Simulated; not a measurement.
Coupled-cluster run, C₆H₁₉N₃OTi, SMILES `C[N](C)[Ti]([OH])([N](C)C)[N](C)C`.

```yaml
crystal:
  periodic: [false, false, false]
  atoms:
    - {symbol: C, position_ang: [-1.198163, 1.969595, -1.853085]}
    - {symbol: N, position_ang: [-1.223819, 0.897605, -0.888587]}
    - {symbol: C, position_ang: [-2.511708, 0.728642, -0.273784]}
    - {symbol: Ti, position_ang: [0.365632, -0.094932, -0.606650]}
    - {symbol: O, position_ang: [1.293786, -0.340618, -2.165068]}
    - {symbol: N, position_ang: [1.404806, 0.845697, 0.662591]}
    - {symbol: C, position_ang: [2.806435, 0.524284, 0.770079]}
    - {symbol: C, position_ang: [1.012458, 1.927721, 1.523896]}
    - {symbol: N, position_ang: [-0.141197, -1.709275, 0.236699]}
    - {symbol: C, position_ang: [-0.911449, -2.620583, -0.573502]}
    - {symbol: C, position_ang: [0.128979, -2.217703, 1.552668]}
    - {symbol: H, position_ang: [-1.428221, 2.938757, -1.385485]}
    - {symbol: H, position_ang: [-1.931919, 1.809767, -2.657456]}
    - {symbol: H, position_ang: [-0.212147, 2.050501, -2.319268]}
    - {symbol: H, position_ang: [-2.492648, -0.103333, 0.431945]}
    - {symbol: H, position_ang: [-2.817699, 1.631919, 0.276411]}
    - {symbol: H, position_ang: [-3.295518, 0.528355, -1.020710]}
    - {symbol: H, position_ang: [1.536940, -1.055077, -2.749769]}
    - {symbol: H, position_ang: [3.067112, 0.193264, 1.786677]}
    - {symbol: H, position_ang: [3.441432, 1.390644, 0.532538]}
    - {symbol: H, position_ang: [3.075751, -0.279898, 0.079705]}
    - {symbol: H, position_ang: [-0.047375, 2.151481, 1.396235]}
    - {symbol: H, position_ang: [1.584576, 2.843469, 1.309807]}
    - {symbol: H, position_ang: [1.184518, 1.681017, 2.582685]}
    - {symbol: H, position_ang: [-1.110741, -2.192199, -1.562059]}
    - {symbol: H, position_ang: [-1.886470, -2.844796, -0.115229]}
    - {symbol: H, position_ang: [-0.390029, -3.577533, -0.724983]}
    - {symbol: H, position_ang: [0.715221, -1.496547, 2.122934]}
    - {symbol: H, position_ang: [0.687899, -3.165237, 1.515996]}
    - {symbol: H, position_ang: [-0.801840, -2.415385, 2.106172]}
basis:
  gaussian: {orbitals: def2-TZVPP}
correlation: {method: ccsd_t}
output: {orbitals: {seedname: orbitals}}
```

```sh
$ dft run in.yaml --threads 11 --pin off --events-out ev --progress --plain --max-ram 174080MiB --backend cuda --devices 0, --max-vram 75GiB
```

Log, shortened:

```
Functional definition: HF
3836 factors; integrals over basis functions are off by at most 1.0e-3 eV
mean field evaluation 1: about -36045.3248 eV, gradient 7.9e1 eV
mean field evaluation 2: about -36045.8706 eV, gradient 7.9e1 eV
mean field evaluation 4: about -36058.7977 eV, gradient 1.4e1 eV
mean field evaluation 8: about -36059.2929 eV, gradient 9.0e-1 eV
mean field evaluation 16: about -36059.2965 eV, gradient 5.6e-6 eV
mean field -36059.29647217 eV, -1325.1547034832 hartree, gradient 5.6e-6 eV, S^2 0.000000; 0 other end points of the search recorded, 0 dependent functions left out
15 core orbitals not correlated: weight in the atoms' cores, before any rotation towards them, 1.000 or more for the frozen orbitals, at most 0.000 for the correlated occupied ones
reference -36059.29647217 eV, -1325.1547034832 hartree; 38, 38 occupied and 587, 587 virtual orbitals, 3836 factors
second order -65.30163247 eV of doubles, -0.00000000 eV of singles
cycle   1  -64.61385023 eV  change    6.9e-1 eV  update   3.0e-1
cycle   2  -66.45836882 eV  change    -1.8e0 eV  update   2.0e-1
cycle   3  -67.16128035 eV  change   -7.0e-1 eV  update   7.7e-2
cycle   4  -67.23596151 eV  change   -7.5e-2 eV  update   3.2e-2
cycle   5  -67.20327298 eV  change    3.3e-2 eV  update   1.5e-2
cycle   6  -67.19413588 eV  change    9.1e-3 eV  update   7.6e-3
cycle   7  -67.19822570 eV  change   -4.1e-3 eV  update   3.7e-3
cycle   8  -67.19789150 eV  change    3.3e-4 eV  update   1.5e-3
cycle   9  -67.19809488 eV  change   -2.0e-4 eV  update   6.6e-4
cycle  10  -67.19945334 eV  change   -1.4e-3 eV  update   2.9e-4
cycle  11  -67.19890499 eV  change    5.5e-4 eV  update   1.6e-4
cycle  12  -67.19857398 eV  change    3.3e-4 eV  update   9.1e-5
cycle  13  -67.19872088 eV  change   -1.5e-4 eV  update   4.3e-5
cycle  14  -67.19863337 eV  change    8.8e-5 eV  update   2.1e-5
perturbative correction -3.24659025 eV, -0.1193099912 hartree
Total energy: -36129.74169579 eV, -1327.7435177018 hartree
```

Run time 3.2 min (11 threads of an AMD EPYC 7R13 on a shared host and a whole NVIDIA H100 80 GB); peak host memory 4.1 GiB.

MP2 recovers 92.7 % of the CCSD(T) correlation energy and the triples give 4.6 %; T1 = 0.0216.
